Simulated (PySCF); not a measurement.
## At(79+): ionisation energy

At(79+) [He] 2s2 2p2 (3P) → At(80+) [He] 2s2 2p1 (2P), as a difference of total energies. Calculation: PySCF 2.14, in an even-tempered Gaussian basis (18 s from 63 bohr⁻², ratio 2.2; 13 p from 82 bohr⁻², ratio 2.2; 5 d from 300 bohr⁻², ratio 2.4; 5 f from 450 bohr⁻², ratio 2.4; 4 g from 680 bohr⁻², ratio 2.4); scalar relativity by spin-free X2C-1e. Correlated levels: nothing frozen; virtual orbitals above 40 to 60 times the deepest correlated orbital energy dropped. The calculations carry no spin-orbit coupling.

```json
{"method": "UHF", "ionisation energy (eV)": "23731.1"}
{"method": "LDA", "ionisation energy (eV)": "23720.5"}
{"method": "PBE", "ionisation energy (eV)": "23728.1"}
{"method": "PBE0", "ionisation energy (eV)": "23729.1"}
{"method": "r2SCAN", "ionisation energy (eV)": "23736.0"}
{"method": "B3LYP", "ionisation energy (eV)": "23730.4"}
{"method": "MN15", "ionisation energy (eV)": "23735.1"}
{"method": "MP2 (all electrons)", "ionisation energy (eV)": "23731.4"}
{"method": "SCS-MP2 (all electrons)", "ionisation energy (eV)": "23731.0"}
```

Spin-orbit coupling is strong in these open shells (close to jj coupling). The scalar numbers leave it out and a first-order estimate fails, so it can dominate the gap to the real levels.

For this ion Breit and QED terms and the two-electron picture change, all absent here, outweigh the differences among the correlated methods.

For comparison: 25580 ± 140 eV (theoretical estimate listed by NIST; NIST Atomic Spectra Database, ionization energies).
